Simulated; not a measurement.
Results of a calculation; reference values are marked as such.
A nucleus of charge 99.4 with 97 electrons, 97 electrons, occupied as [Rn] 5f11. Code: a radial shooting solver on a logarithmic mesh with Libxc functionals. Model: Dirac Kohn-Sham, PBE, spin-unpolarised, spherical densities, finite nucleus; open shells fill j = l - 1/2 first; Fermi nuclear charge, rms radius 5.85 fm (estimated from 0.836 A^(1/3) + 0.57 fm).

Normalised radial functions P(r) = r R(r) (large component), r in bohr:

r           6s1/2
0.001052   0.0901
0.001633   0.1129
0.002536   0.1346
0.003938   0.1472
0.006114   0.1360
0.009569   0.0794
0.01486   -0.0331
0.02307   -0.1693
0.03582   -0.2074
0.05562   -0.0029
0.08636    0.2867
0.1341     0.0909
0.2099    -0.4098
0.3259     0.0732
0.506      0.5745
0.7857    -0.4698
1.22      -1.0679
1.894     -0.5013
2.941     -0.0742
4.604     -0.0023

6s1/2: eigenvalue -78.412 eV, 5 radial nodes at r = 0.0133, 0.0558, 0.144, 0.315, 0.671 bohr, <r> = 1.27 bohr, 90 % of the charge inside 1.80 bohr.

The calculation behind this took 0.21 s (wall time) on one thread (processor not recorded).
